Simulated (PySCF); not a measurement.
# Bonding in [closo-2-(Me)B11H10]2-

[closo-2-(Me)B11H10]2-, CH₁₃B₁₁ (charge -2).
Structure used (PBE0-D3(BJ)/def2-SVP), in Å, numbered top down from 1:
```
atom  x, y, z in Å
B1     2.1809    0.1192    0.0825
B2    -0.4437    0.8474   -1.0451
B3     1.0247    1.4470   -0.2294
B4    -0.4887    1.2611    0.6963
B5     1.1984   -1.1487    0.8900
B6     1.5914   -1.3278   -0.7295
B7    -0.1281   -1.0587   -0.5889
B8    -0.4618   -0.4319    1.2795
B9     1.2230    0.1467   -1.4357
B10    1.0131    0.5643    1.3616
B11   -1.4371   -0.0425   -0.0273
H12    3.3745    0.3434    0.2174
H13   -0.9194    1.4227   -2.0141
H14    1.4552    2.5703   -0.4357
H15   -1.0359    2.2196    1.2222
H16    1.5109   -1.9955    1.7140
H17    2.1637   -2.2721   -1.2432
H18   -0.6741   -2.0132   -1.1226
H19   -0.9413   -0.9356    2.2861
H20    1.5547    0.4106   -2.5821
H21    1.4398    0.9784    2.4279
C22   -3.0212   -0.2550   -0.1670
H23   -3.5595    0.5931    0.2964
H24   -3.3764   -1.1728    0.3383
H25   -3.3530   -0.3064   -1.2211
```

Bond orders from the PBE0/pcSseg-1 density (PySCF). Whether so highly charged an anion holds all its electrons in the gas phase wasn't checked; a finite basis holds them in any case. No counter-ion or solvent screens the charge of this multiply charged ion. The pcSseg-1 basis has no diffuse functions, a weakness for an anion. The HOMO energy is positive at this level (+2.10 eV), so the outermost electrons may be held by the finite basis alone.

Give the Mayer order of every bond between heavy atoms, beside its length.

| bond | length (Å) | Mayer order |
| --- | --- | --- |
| B1–B3 | 1.788 | 0.555 |
| B1–B5 | 1.796 | 0.519 |
| B1–B6 | 1.761 | 0.537 |
| B1–B9 | 1.795 | 0.518 |
| B1–B10 | 1.788 | 0.555 |
| B2–B3 | 1.784 | 0.534 |
| B2–B4 | 1.790 | 0.503 |
| B2–B7 | 1.985 | 0.382 |
| B2–B9 | 1.850 | 0.479 |
| B2–B11 | 1.678 | 0.753 |
| B3–B4 | 1.784 | 0.559 |
| B3–B9 | 1.785 | 0.518 |
| B3–B10 | 1.820 | 0.489 |
| B4–B8 | 1.791 | 0.500 |
| B4–B10 | 1.784 | 0.560 |
| B4–B11 | 1.767 | 0.562 |
| B5–B6 | 1.676 | 0.730 |
| B5–B7 | 1.989 | 0.411 |
| B5–B8 | 1.850 | 0.480 |
| B5–B10 | 1.786 | 0.516 |
| B6–B7 | 1.746 | 0.579 |
| B6–B9 | 1.676 | 0.735 |
| B7–B8 | 1.999 | 0.374 |
| B7–B9 | 1.999 | 0.404 |
| B7–B11 | 1.750 | 0.601 |
| B8–B10 | 1.782 | 0.536 |
| B8–B11 | 1.676 | 0.759 |
| B11–C22 | 1.604 | 0.889 |

By pair of heavy elements: B–B: lowest B7–B8 (0.374, 1.999 Å), highest B8–B11 (0.759, 1.676 Å); in 10 of the 351 pairs the longer bond (by over 0.003 Å) has the higher order (by 0.02 or more).

And the bonds to hydrogen?

B–H: 0.86 to 0.93 (10 bonds); C–H: 0.98 to 0.99 (3 bonds).

Sum the orders of all bonds at each heavy atom with more than one neighbour.

B1 3.602, B2 3.561, B3 3.581, B4 3.594, B5 3.576, B6 3.502, B7 3.614, B8 3.559, B9 3.574, B10 3.582, B11 3.564, C22 3.845. Orders between atoms that aren't bonded are not in these sums.

For a closed shell the Mayer order of atoms A and B is Σ (PS)μν (PS)νμ over the basis functions μ on A and ν on B, with P the density and S the overlap matrix.

The PBE0/pcSseg-1 NMR shielding run behind this (25 atoms in its input) took 4 min of wall time on one thread of Intel Xeon at 2.5 GHz, with a peak memory of 1.3 GiB. The host was shared with other jobs, which can slow a run.
